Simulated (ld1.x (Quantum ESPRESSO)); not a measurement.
Ranking TM potentials for Pu (Z = 94)

All share these settings but for the change named:

```
Element                 : plutonium (Pu)
Generator               : ld1.x (Quantum ESPRESSO) 7.5
Type                    : norm-conserving Troullier–Martins (Kleinman–Bylander form)
Functional              : PBEsol
Relativity              : scalar-relativistic
Frozen core             : [Xe] 4f14 5d10 6s2
Valence charge          : 14
Reference configuration : 5f6 6p6 6d0 7s0 7p0 (charge +2)
Partial waves           : 6p (bound): rc 2.20 bohr; 6d (bound, empty): rc 4.05 bohr; 5f (bound): rc 1.50 bohr; 7s (bound, empty): rc 3.10 bohr
Local potential         : the s channel
Core correction         : a·sin(br)/r model core inside 1.00 bohr
```

Test errors are all-electron minus pseudo excitation energies from the reference, over 5f6 6p6 6d0 7s2 7p0; 5f6 6p6 6d0 7s1 7p0; 5f5 6p6 6d0 7s0 7p0; 5f4 6p6 6d0 7s0 7p0; 5f6 6p6 6d1 7s1 7p0; 5f6 6p6 6d0 7s1 7p1; 5f7 6p6 6d0 7s0 7p0. None of these files shows a bound ghost.

The base gives 1820.0 meV.

Of 9 variants that were run, those that failed, showed a ghost or another fault, or gave nearly equal values are left out.

A variant can come out equal or close to the base, since the largest error may sit in a test that the change hardly touches while other tests move.

(1) Rank these variants by their largest absolute test error, smallest first.
A. all radii but the core radius scaled by about 1.31 (s 4.06, p 2.88, d 5.32, f 1.96 bohr)
B. all radii but the core radius scaled by about 1.17 (s 3.64, p 2.58, d 4.76, f 1.76 bohr)
C. all radii but the core radius scaled by about 0.84 (s 2.62, p 1.86, d 3.42, f 1.26 bohr)

## Answers

(1) A (1335.4 meV), B (1561.0 meV), C (1849.1 meV).

Cost: 4 timed runs behind this took 2.6 to 3.7 s of wall time each, on one thread (processor not recorded).
